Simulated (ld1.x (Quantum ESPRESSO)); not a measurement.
nitrogen (N): TM pseudisation with LDA (PZ), scalar-relativistic reference atom.

nitrogen (N), norm-conserving Troullier–Martins (Kleinman–Bylander form), made with ld1.x (Quantum ESPRESSO) 7.5 (LDA (PZ), scalar-relativistic). Core [He], reference 2s2 2p3. Waves: 2s (bound): rc 1.10 bohr; 2p (bound): rc 1.55 bohr. Local part: all-electron potential smoothed inside 0.90 bohr (lloc = -1). Core correction: a·sin(br)/r model core, default radius (core density twice the valence density).

All-electron outer shells of the reference configuration (LDA (PZ), scalar-relativistic, ld1.x):

```json
{"shell": "1s", "level (eV)": "-381.53", "outermost node (bohr)": "–", "outermost maximum (bohr)": "0.15"}
{"shell": "2s", "level (eV)": "-18.42", "outermost node (bohr)": "0.32", "outermost maximum (bohr)": "1.02"}
{"shell": "2p", "level (eV)": "-7.24", "outermost node (bohr)": "–", "outermost maximum (bohr)": "0.97"}
```

Problem. Estimate the cutoffs (Ry, on a coarse ladder) from which the occupation-weighted sum of valence levels, in a spherical-Bessel basis at the reference potential, stays within 10 and 1 mRy of its value at 400 Ry.

Solution. 50 Ry and 110 Ry.

Problem. Does the potential have ghost states?

Solution. No extra level below or beside the all-electron valence levels (s, p, d, f tested).

Problem. Tests: 2s2 2p2; 2s2 2p1; 2s2 2p0; 2s1 2p4; 2s2 2p3.3; 2s0 2p5; 2s2 2p2.5. Which has the largest error in its energy relative to the reference configuration, and how large is it?

Solution. 2s2 2p0, with +644 meV (all-electron minus pseudo) on +89.87 eV.

Run time: the calculation behind this took 0.87 s on one thread (processor not recorded).
